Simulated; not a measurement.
Gas-phase electronic energies from the program, PBE0-D4/def2-TZVP geometries. CCSD(T)/CBS adds triple-zeta CCSD(T) − MP2 to the extrapolated MP2 energy (def2 sets, frozen cores). This one scheme is used for every species. DFT in def2-TZVPP. For Ge outer-core shells are correlated without core-valence functions, which leaves a few kJ/mol of doubt a bond. Scalar relativity is left out up to krypton. Each species was taken in one conformer, which may not be the lowest.

Reaction (ligand exchange at a Ge–N bond): `C[N](C)[Ge][N](C)C` + HCl → `C[N](C)[Ge][Cl]` + dimethylamine

`C[N](C)[Ge][N](C)C`:

Z-matrix (Å, degrees):
```
C
N 1 1.439
H 1 1.089 2 110.9
H 1 1.100 2 112.7 3 121.6
H 1 1.099 2 110.2 3 -119.1
C 2 1.441 1 113.0 3 168.1
Ge 2 1.845 1 129.3 3 -3.6
H 6 1.099 2 111.9 1 66.6
H 6 1.094 2 110.4 1 -173.8
H 6 1.099 2 111.6 1 -53.7
N 7 1.845 2 101.8 1 -27.0
C 11 1.441 7 117.2 2 161.5
C 11 1.439 7 129.3 2 -27.0
H 12 1.099 11 111.6 7 119.2
H 12 1.099 11 111.9 7 -120.5
H 12 1.094 11 110.4 7 -1.0
H 13 1.089 11 110.9 7 -3.7
H 13 1.100 11 112.7 7 117.8
H 13 1.099 11 110.2 7 -122.8
```

HCl:

Z-matrix (Å, degrees):
```
Cl
H 1 1.279
```

`C[N](C)[Ge][Cl]`:

Z-matrix (Å, degrees):
```
C
N 1 1.441
H 1 1.098 2 110.7
H 1 1.088 2 110.6 3 -120.5
H 1 1.097 2 110.7 3 119.1
C 2 1.445 1 113.2 3 -59.6
Ge 2 1.823 1 130.3 3 120.4
H 6 1.094 2 110.6 1 180.0
H 6 1.097 2 111.2 1 -60.1
H 6 1.097 2 111.2 1 60.0
Cl 7 2.214 2 99.6 1 -0.0
```

`CNC`:

```xyz
10

C     0.590    0.947    0.464
N     0.540   -0.450    0.102
C    -0.770   -0.866   -0.344
H     1.609    1.225    0.739
H    -0.046    1.120    1.338
H     0.247    1.630   -0.332
H     1.224   -0.643   -0.617
H    -1.478   -0.790    0.486
H    -0.742   -1.911   -0.659
H    -1.173   -0.263   -1.176
```

```json
{"level": "B2PLYP", "ΔE (eV)": "-0.99"}
{"level": "PBE-QIDH", "ΔE (eV)": "-0.95"}
{"level": "CCSD(T)/def2-SVP", "ΔE (eV)": "-0.82"}
{"level": "CCSD/CBS(def2)", "ΔE (eV)": "-0.93"}
```

Problem. What does CCSD(T)/CBS give? (Estimate.)

Solution. The calculation gave: -0.89 eV. The listed levels differ from it by -0.10, -0.06, 0.07, -0.04 eV.

Largest T1 diagnostic among the species: 0.014.

Leaving LDA and LC-ωPBE aside and taking each functional with its dispersion term where it has one, the values, not all of them listed here, spread over 0.10 eV, from BHLYP-D4 to revPBE-D4. LDA lies +0.20 eV from PBE without D4. In def2-TZVPP, CCSD(T) changes the Hartree–Fock value by +0.35 eV (the triples alone add +0.04 eV) and MP2 changes it by +0.37 eV. The D4 term adds +0.14 eV with B3LYP and +0.08 eV with PBE0; it sums over pairs of atoms, weighted by their polarisabilities, and B3LYP, whose exchange is more repulsive, gets the larger term.

B3LYP here is the variant with VWN-RPA as its local correlation; programs differ in this.

CCSD(T)/CBS has its own doubt, a few kJ/mol and more with outer-core shells, so smaller differences from it don't rank the levels.

Wall times of runs on species here (2 to 19 atoms): revPBE-D4/def2-TZVPP single point (4 runs), 0.2 to 8 s each on 2 to 4 threads, plus one NVIDIA H100 GPU for one of the runs; BHLYP-D4/def2-TZVPP single point (4 runs), 0.25 to 11 s each on 2 to 4 threads, plus one NVIDIA H100 GPU for one of the runs; PBE0-D4/def2-TZVPP single point (4 runs), 0.2 to 12 s each on 2 to 4 threads, plus one NVIDIA H100 GPU for one of the runs; LC-wPBE/def2-TZVPP single point (2 runs), 9 to 11 s each on 2 to 4 threads, plus one NVIDIA H100 GPU for one of the runs; PBE0-D4/def2-TZVP relaxation (4 runs), 0.65 to 88 s each on 2 to 4 threads, plus one NVIDIA H100 GPU for one of the runs; PBE0-D4/def2-TZVP vibrational analysis (3 runs), 1.5 s to 8.3 min each on 2 to 4 threads. They ran on AMD EPYC 7R13 or Intel Xeon at 2.5 GHz (where recorded). Some hosts and some GPUs were shared with other jobs. The program was a development build.
